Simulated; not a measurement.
All-electron atom: the rubidium ion Rb4+ in [Ar] 3d10 4s2 4p3. Method: scalar-relativistic Kohn-Sham, RPBE, spin-unpolarised, spherical densities, finite nucleus; Fermi nuclear charge, rms radius 4.2036 fm; computed with a radial shooting solver on a logarithmic mesh with Libxc functionals.

Local quantities along the radius. ELF = 1/(1 + alpha^2) is the electron localisation function; alpha = (tau - tau_W)/tau_unif compares the Pauli kinetic energy density with that of the uniform gas. tau is taken from the large components.

```
   r/bohr * ELF (the largest magnitude, 1, reaches the edge; | marks zero)
 0.003389 |                                                      *
 0.004378 |                                                      *
 0.005701 |                                                      *
 0.007364 |                                                      *
 0.009589 |                                                      *
  0.01239 |                                                      *
  0.01613 |                                                      *
  0.02083 |                                                     *
  0.02713 |                                                   *
  0.03505 |                                            *
  0.04563 |                           *
  0.05895 |                *
  0.07676 |                    *
  0.09915 |                                  *
   0.1291 |                                          *
   0.1668 |                                     *
   0.2172 |                  *
   0.2805 |               *
   0.3653 |                                 *
   0.4718 |                                          *
   0.6144 |                                     *
   0.7936 |                  *
    1.033 |           *
    1.335 |                                 *
    1.738 |                                          *
    2.245 |                              *
    2.924 |     *
    3.777 *
    4.918 *
```

On this mesh the ELF has minima near r = 0.059, 0.25, 0.91 bohr, which separate the shells, and maxima near 0.13 (0.78), 0.47 (0.78), 1.7 (0.78).

Timing: the calculation behind this took 0.14 s of wall time on one thread (processor not recorded).
